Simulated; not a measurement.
Species: Rb XII. Configuration: [Ar] 3d(3/2: 4, 5/2: 4) (the NIST ground configuration).

Method: Dirac Kohn-Sham, BLYP, spin-unpolarised, spherical densities, finite nucleus; Fermi nuclear charge, rms radius 4.2036 fm; computed with a radial shooting solver on a logarithmic mesh with Libxc functionals.

Energy parts (eV):
total: -79887.805
kinetic: 82205.697
electron-nucleus: -186346.328
Hartree: 26794.479
exchange-correlation: -2541.653

Orbitals (lengths in bohr, moments of r in powers of bohr; r(90%) holds 90 % of the orbital's charge):
orbital,occ.,eigenvalue (eV),r(90%)
1s1/2,2,-15288.43,0.0721
2s1/2,2,-2261.992,0.274
2p1/2,2,-2076.288,0.249
2p3/2,4,-2015.344,0.254
3s1/2,2,-532.7474,0.734
3p1/2,2,-465.9587,0.746
3p3/2,4,-456.0968,0.759
3d3/2,4,-340.0119,0.770
3d5/2,4,-338.2261,0.774

The highest occupied level is 3d5/2 at -338.23 eV. The electron density at the nucleus is 5.491e+04 e/bohr^3. For comparison, the ionisation energy in NIST's Atomic Spectra Database is 356 eV (theoretical). In exact Kohn-Sham theory the highest level is minus the ionisation energy, but local and semilocal functionals leave it too shallow, through self-interaction and a potential that decays too fast; potentials with the right tail come closer. The density falls to 0.001 e/bohr^3 at r = 1.58 bohr.

Beside tabulated values, note that spin-unpolarised runs miss the spin-polarisation part of the exchange energy of open shells.

Run time: the calculation behind this took 0.1 s of wall time on one thread (processor not recorded).
